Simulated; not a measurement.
The neptunium ion Np+, 92 electrons, occupied as [Rn] 5f4 6d1 7p1 (not the ground configuration).

Method: Dirac Kohn-Sham, revPBE, spin-unpolarised, spherical densities, finite nucleus; open shells fill j = l - 1/2 first; Fermi nuclear charge, rms radius 5.7436 fm; computed with a radial shooting solver on a logarithmic mesh with Libxc functionals.

Energy parts (hartree):
| part | energy |
|---|---|
| total | -28860.2478 |
| kinetic | 35498.1471 |
| electron-nucleus | -74594.8265 |
| Hartree | 10724.8761 |
| exchange-correlation | -488.4445 |

Orbitals (lengths in bohr, moments of r in powers of bohr; <r^-3> diverges for s and p1/2; r(max) is where P^2 peaks):
| orbital | occ. | eigenvalue (hartree) | <r^-3> | r(max) | <r^2> |
|---|---|---|---|---|---|
| 1s1/2 | 2 | -4363.763 | - | 0.007972 | 0.0002542 |
| 2s1/2 | 2 | -818.6262 | - | 0.04778 | 0.003737 |
| 2p1/2 | 2 | -790.5093 | - | 0.03397 | 0.002566 |
| 2p3/2 | 4 | -642.1001 | 36750 | 0.04303 | 0.003729 |
| 3s1/2 | 2 | -207.5933 | - | 0.1349 | 0.02417 |
| 3p1/2 | 2 | -194.6115 | - | 0.1247 | 0.02167 |
| 3p3/2 | 4 | -160.3207 | 9158 | 0.1427 | 0.02778 |
| 3d3/2 | 4 | -139.5310 | 1632 | 0.1097 | 0.02081 |
| 3d5/2 | 6 | -132.6127 | 1248 | 0.1144 | 0.02244 |
| 4s1/2 | 2 | -53.44222 | - | 0.3001 | 0.1119 |
| 4p1/2 | 2 | -47.53525 | - | 0.2958 | 0.1113 |
| 4p3/2 | 4 | -38.54716 | 2430 | 0.3305 | 0.1386 |
| 4d3/2 | 4 | -29.08156 | 407.0 | 0.3181 | 0.1376 |
| 4d5/2 | 6 | -27.43318 | 302.8 | 0.3280 | 0.1463 |
| 4f5/2 | 6 | -14.98898 | 75.20 | 0.2784 | 0.1392 |
| 4f7/2 | 8 | -14.55539 | 70.28 | 0.2828 | 0.1434 |
| 5s1/2 | 2 | -12.13659 | - | 0.6221 | 0.4782 |
| 5p1/2 | 2 | -9.81955 | - | 0.6392 | 0.5182 |
| 5p3/2 | 4 | -7.66713 | 579.6 | 0.7110 | 0.6453 |
| 5d3/2 | 4 | -4.25819 | 80.56 | 0.7665 | 0.8148 |
| 5d5/2 | 6 | -3.93782 | 59.06 | 0.7900 | 0.8695 |
| 6s1/2 | 2 | -2.07029 | - | 1.323 | 2.323 |
| 6p1/2 | 2 | -1.39746 | - | 1.442 | 2.910 |
| 6p3/2 | 4 | -1.04619 | 90.37 | 1.637 | 3.829 |
| 5f5/2 | 4 | -0.41753 | 6.516 | 1.012 | 2.364 |
| 5f7/2 | 0 | -0.38214 | 5.895 | 1.032 | 2.530 |
| 7s1/2 | 0 | -0.36025 | - | 3.272 | 15.40 |
| 6d3/2 | 1 | -0.32328 | 6.104 | 2.221 | 9.163 |
| 6d5/2 | 0 | -0.29982 | 4.244 | 2.325 | 10.15 |
| 7p1/2 | 1 | -0.23839 | - | 4.006 | 23.28 |
| 7p3/2 | 0 | -0.20315 | 9.333 | 4.553 | 29.69 |

The highest occupied level is 7p1/2 at -6.487 eV. The configuration is held as typed, so some empty levels lie below it. Summed over all electrons, <r^2> = 85.60 bohr^2, which gives a Langevin (diamagnetic) susceptibility term of -67.8 x 10^-6 cm^3/mol. The electron density at the nucleus is 6.76e+06 e/bohr^3.

Cost: the calculation behind this took 0.26 s (wall time) on one thread (processor not recorded).
